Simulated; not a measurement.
Reactions of `CCNC(C)(C)C`.

Program: an electronic-structure code. Geometries: PBE0-D4/def2-TZVP. ΔE: electronic, gas phase. CBS: MP2 limit from def2 TZ/QZ plus the TZ coupled-cluster correction, frozen cores. This one scheme is used for every species. Functionals use def2-TZVPP. Each species was taken in one conformer, which may not be the lowest.

| reaction | ωB97M-V (eV) | PBE0-D4 (eV) | CCSD/CBS(def2) (eV) | ωB97X-V (eV) |
| --- | --- | --- | --- | --- |
| `CCNC(C)(C)C` + `CC(C)C=O` → `CC(C)C(=O)C(C)(C)C` + `CCN` | -0.51 | -0.50 | -0.50 | -0.50 |
| `CCNC(C)(C)C` + `CCCS` → `CCC(C)CS` + tert-butylamine | -0.40 | -0.40 | -0.44 | -0.39 |
| `CCNC(C)(C)C` + `C=CN[SiH3]` → `C=CN([SiH3])C(C)(C)C` + `CCN` | 0.11 | 0.10 | 0.12 | 0.13 |
| `CCNC(C)(C)C` + `C[SiH3]` → `CC[SiH2]C` + tert-butylamine | -0.69 | -0.70 | -0.71 | -0.65 |

Give the CCSD(T)/CBS values in the same order. (An estimate is asked.)

The calculation gave: -0.52, -0.44, 0.09, -0.70 eV.

Largest T1 diagnostic: 0.012, for `CC(C)C=O`.

Wall-clock times of runs on species here: PBE0-D4/def2-TZVP vibrational analysis (6 runs), 18 s to 5.1 min each. They ran on 2 to 4 threads of various AMD EPYC, Arm Neoverse and Intel Xeon processors (where recorded), plus one NVIDIA H100 GPU for one of the runs. Some shared hosts and GPUs; development build.
